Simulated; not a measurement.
Isolated molecules relaxed with PBE0-D4/def2-TZVP; ΔE leaves out vibrations. CCSD(T)/CBS is the MP2 limit (def2-TZVPP, def2-QZVPP) plus CCSD(T) − MP2 in def2-TZVPP, frozen cores. Functionals use def2-TZVPP. B3LYP here is the variant with VWN-RPA as its local correlation; programs differ in this. For Br outer-core shells are correlated without core-valence functions, which leaves a few kJ/mol of doubt a bond. Scalar relativity is left out up to krypton. One conformer a species, not always the lowest.

`O[SiH](S)Br` + `C=NCO[SiH3]` → `O[SiH](Br)O[SiH3]` + `C=NCS`  (formal exchange of groups at the Si–S bond)

```json
{"level": "r2SCAN-D4", "ΔE (kJ/mol)": "-79.3", "difference from CCSD(T)/CBS": "10.0"}
{"level": "B3LYP-D4", "ΔE (kJ/mol)": "-84.7", "difference from CCSD(T)/CBS": "4.6"}
{"level": "ωB97X-V", "ΔE (kJ/mol)": "-81.5", "difference from CCSD(T)/CBS": "7.8"}
{"level": "ωB97M-V", "ΔE (kJ/mol)": "-83.9", "difference from CCSD(T)/CBS": "5.4"}
{"level": "PBE", "ΔE (kJ/mol)": "-69.4", "difference from CCSD(T)/CBS": "19.9"}
{"level": "MP2/def2-TZVPP", "ΔE (kJ/mol)": "-92.0", "difference from CCSD(T)/CBS": "-2.7"}
{"level": "SCS-MP2/def2-TZVPP", "ΔE (kJ/mol)": "-93.4", "difference from CCSD(T)/CBS": "-4.1"}
{"level": "CCSD/def2-TZVPP", "ΔE (kJ/mol)": "-89.9", "difference from CCSD(T)/CBS": "-0.6"}
{"level": "SCS-MP2/def2-QZVPP", "ΔE (kJ/mol)": "-94.9", "difference from CCSD(T)/CBS": "-5.6"}
{"level": "CCSD/CBS(def2)", "ΔE (kJ/mol)": "-91.0", "difference from CCSD(T)/CBS": "-1.7"}
{"level": "CCSD(T)/CBS", "ΔE (kJ/mol)": "-89.3", "difference from CCSD(T)/CBS": "0"}
```

Largest T1 diagnostic among the species: 0.012.

From PBE to PBE0 (25 % exact exchange), in def2-TZVPP and without D4, ΔE moves by −5.2 kJ/mol. In def2-TZVPP, CCSD(T) changes the Hartree–Fock value by +7.1 kJ/mol (the triples alone add +1.7 kJ/mol) and MP2 changes it by +3.3 kJ/mol.

CCSD(T)/CBS has its own doubt, a few kJ/mol and more with outer-core shells, so smaller differences from it don't rank the levels.

Wall-clock times of runs on species here (7 to 12 atoms): PBE0-D4/def2-TZVPP single point (4 runs), 2.2 to 3.6 s each; r2SCAN-D4/def2-TZVPP single point (4 runs), 3.5 to 4.8 s each; B97M-V/def2-TZVPP single point (3 runs), 6 to 8.5 s each; wB97M-V/def2-TZVPP single point (4 runs), 7.5 to 12 s each; PBE0-D4/def2-TZVP relaxation (4 runs), 22 s to 4.5 min each; CCSD(T)/def2-TZVPP single point (4 runs), 60 s to 3.7 min each. They ran on 2 to 4 threads of AMD EPYC 7B13 or Arm Neoverse V2. The hosts were shared, and the program was a development build.
